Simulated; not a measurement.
Reactions of FH$_{6}$NOSiSn, SMILES `[NH2][SnH]([OH])[SiH2]F`.

Computed with an electronic-structure code on PBE0-D4/def2-TZVP structures; ΔE is electronic, products minus reactants. CBS: MP2 limit from def2 TZ/QZ plus the TZ coupled-cluster correction, frozen cores. This one scheme is used for every species. Functionals use def2-TZVPP. B3LYP here is the variant with VWN-RPA as its local correlation; programs differ in this. def2 core potentials past Kr. For Sn outer-core shells are correlated without core-valence functions, which leaves a few kJ/mol of doubt a bond. One conformer a species, not always the lowest.

```
                                                                                  reaction  CCSD(T)/CBS(def2) (eV)
`[NH2][SnH]([OH])[SiH2]F` + `N[Si](F)(Cl)Cl` → `F[SiH2]N[Si](F)(Cl)Cl` + `[NH2][SnH2][OH]`                   -0.55
            `[NH2][SnH]([OH])[SiH2]F` + `O=CNCF` → `[NH2][SnH]([OH])[CH]=O` + `FCN[SiH2]F`                       ?
           `[NH2][SnH]([OH])[SiH2]F` + `BC(C)F` → `[CH3][SnH]([NH2])[OH]` + `BC(F)[SiH2]F`                   -0.14
                          `[NH2][SnH]([OH])[SiH2]F` + H–F → `[NH2][SnH2][OH]` + `F[SiH2]F`                   -1.34
```

Question: Fill in the missing values. (An estimate is asked.)

Answer: Computed: `[NH2][SnH]([OH])[SiH2]F` + `O=CNCF` → `[NH2][SnH]([OH])[CH]=O` + `FCN[SiH2]F`: +0.06 eV.

Largest T1 diagnostic: 0.015, for `[NH2][SnH]([OH])[CH]=O`.

Wall-clock times of runs on species here (2 to 11 atoms): PBE0-D4/def2-TZVPP single point (12 runs), 0.15 to 13 s each on 2 to 4 threads; PBE0-D4/def2-TZVP vibrational analysis (9 runs), 1.2 s to 2.1 min each on 2 to 4 threads, plus one NVIDIA H100 GPU for one of the runs. They ran on various AMD EPYC and Arm Neoverse processors (where recorded). Some hosts and some GPUs were shared with other jobs. The program was a development build.
